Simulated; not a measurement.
Reaction (cleavage of the Ge–Si bond): `CO[SiH2][GeH3]` + `[SiH3]S` → `[SiH3][S][GeH3]` + `CO[SiH3]`

Gas-phase electronic energies from the program, PBE0-D4/def2-TZVP geometries. CBS: MP2 limit from def2 TZ/QZ plus the TZ coupled-cluster correction, frozen cores. For Ge outer-core shells are correlated without core-valence functions, which leaves a few kJ/mol of doubt a bond. Scalar relativity is left out up to krypton. One conformer a species, not always the lowest.

`CO[SiH2][GeH3]`:

Cartesian coordinates in Å:
```
C 0.112 -1.991 -0.133
O 0.091 -0.997 -1.130
Si -0.601 0.479 -0.905
Ge 0.461 1.727 0.833
H 0.579 -2.884 -0.552
H 0.692 -1.674 0.741
H -0.901 -2.251 0.198
H -0.478 1.189 -2.201
H -2.045 0.329 -0.555
H 0.354 1.015 2.194
H -0.217 3.102 0.974
H 1.953 1.956 0.536
```

`[SiH3]S`:

Z-matrix (Å, degrees):
```
Si
S 1 2.137
H 1 1.485 2 111.6
H 1 1.485 2 111.6 3 -122.0
H 1 1.482 2 104.8 3 119.0
H 2 1.344 1 94.7 3 60.9
```

`[SiH3][S][GeH3]`:

Z-matrix (Å, degrees):
```
Si
S 1 2.131
H 1 1.483 2 106.5
H 1 1.487 2 111.1 3 119.7
H 1 1.487 2 111.1 3 -119.7
Ge 2 2.227 1 98.2 3 -179.6
H 6 1.533 2 105.6 1 179.6
H 6 1.536 2 109.6 1 60.0
H 6 1.536 2 109.7 1 -60.8
```

`CO[SiH3]`:

Cartesian coordinates in Å:
```
C -0.499 -1.267 -0.007
O -0.680 0.066 0.412
Si 0.400 1.252 0.061
H -0.453 -1.343 -1.099
H -1.348 -1.855 0.345
H 0.419 -1.698 0.411
H -0.135 2.497 0.658
H 0.556 1.409 -1.413
H 1.740 0.938 0.632
```

```json
{"species": "`CO[SiH2][GeH3]`", "MP2/def2-SVP energy (Eh)": "-2481.92584"}
{"species": "`[SiH3]S`", "MP2/def2-SVP energy (Eh)": "-688.83198"}
{"species": "`[SiH3][S][GeH3]`", "MP2/def2-SVP energy (Eh)": "-2765.34856"}
{"species": "`CO[SiH3]`", "MP2/def2-SVP energy (Eh)": "-405.42699"}
```

**Question.** Work out ΔE.

**Answer.** ΔE = (-2765.34856) + (-405.42699) − (-2481.92584) − (-688.83198) = -0.01773 Eh = -11.1 kcal/mol. CCSD(T)/CBS gives -9.3 kcal/mol.

Largest T1 diagnostic among the species: 0.012.

From PBE to PBE0 (25 % exact exchange), in def2-TZVPP and without D4, ΔE moves by −1.1 kcal/mol. Leaving LDA and LC-ωPBE aside and taking each functional with its dispersion term where it has one, the values, not all of them listed here, spread over 3.3 kcal/mol, from BHLYP-D4 to PBE-D4. LDA lies +0.9 kcal/mol from PBE without D4.

Wall times of runs on species here (6 to 12 atoms): PBE-D4/def2-TZVPP single point (4 runs), 1.5 to 3 s each; CCSD(T)/def2-SVP single point (4 runs), 0.45 to 8.5 s each; BHLYP-D4/def2-TZVPP single point (4 runs), 2 to 3.8 s each; PBE0-D4/def2-TZVPP single point (4 runs), 2.4 to 4 s each; CCSD(T)/def2-TZVPP single point (4 runs), 8 s to 3.8 min each; PBE0-D4/def2-TZVP vibrational analysis (4 runs), 28 s to 2.8 min each. They ran on 2 to 4 threads of Arm Neoverse V1 (where recorded). Some hosts were shared, so the times are rough. The program was a development build.
